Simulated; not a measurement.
Species: Ds-. Configuration: [Rn] 5f14 6d9 7s2.

Calculated with a radial shooting solver on a logarithmic mesh with Libxc functionals: scalar-relativistic Kohn-Sham, PBE, spin-polarised, spherical densities, finite nucleus; open shells are filled with parallel spins first (spin-orbit coupling, left out, can overturn this in heavy ions); Fermi nuclear charge, rms radius 6.05 fm (estimated from 0.836 A^(1/3) + 0.57 fm); hard spherical wall at 4 bohr.

Energy parts (hartree):
| part | energy |
|---|---|
| total | -44673.7423 |
| kinetic | 58209.1444 |
| electron-nucleus | -118317.3723 |
| Hartree | 16094.5395 |
| exchange-correlation | -660.0539 |

Orbitals (lengths in bohr, moments of r in powers of bohr; <r^-3> diverges for s and p1/2):
orbital	occ.	eigenvalue (hartree)	<1/r>	<r^-3>
1s up	1	-6721.468	178.5	-
1s down	1	-6721.468	178.5	-
2s up	1	-1355.325	42.17	-
2s down	1	-1355.324	42.17	-
2p up	3	-1031.564	30.60	106400
2p down	3	-1031.563	30.60	106400
3s up	1	-360.6748	15.10	-
3s down	1	-360.6744	15.10	-
3p up	3	-274.0509	11.96	27770
3p down	3	-274.0505	11.96	27770
3d up	5	-219.3239	10.80	2505
3d down	5	-219.3232	10.80	2505
4s up	1	-101.2294	6.607	-
4s down	1	-101.2285	6.607	-
4p up	3	-73.17675	5.424	7994
4p down	3	-73.17599	5.424	7994
4d up	5	-52.34091	4.858	678.1
4d down	5	-52.33999	4.858	678.1
4f up	7	-32.69819	4.503	158.9
4f down	7	-32.69729	4.503	158.9
5s up	1	-25.06241	3.119	-
5s down	1	-25.06027	3.119	-
5p up	3	-15.78929	2.567	2244
5p down	3	-15.78745	2.566	2244
5d up	5	-8.28249	2.186	166.6
5d down	5	-8.28074	2.186	166.6
5f up	7	-1.40656	1.727	27.15
5f down	7	-1.40295	1.728	27.19
6s up	1	-3.70450	1.393	-
6s down	1	-3.69661	1.395	-
6p up	3	-1.32190	1.057	410.5
6p down	3	-1.30678	1.059	412.6
6d up	5	0.36768	0.6904	15.10
6d down	4	0.38676	0.6899	15.10
6f up	0	1.34076	0.4571	1.280
6f down	0	1.35528	0.4555	1.256
7s up	1	0.29246	0.5470	-
7s down	1	0.30885	0.5455	-
7p up	0	0.79757	0.5002	94.59
7p down	0	0.81028	0.4989	93.84
7d up	0	1.55609	0.5735	14.55
7d down	0	1.56782	0.5744	14.62

The highest occupied level is 6d down at 10.524 eV. The density falls to 0.001 e/bohr^3 at r = 3.71 bohr. Summed over all electrons, <r^2> = 75.91 bohr^2, which gives a Langevin (diamagnetic) susceptibility term of -60.1 x 10^-6 cm^3/mol. The electron density at the nucleus is 3.363e+07 e/bohr^3 (large components only). Spin moment in Bohr magnetons: 1.

The calculation behind this took 0.3 s of wall time on one thread (processor not recorded).
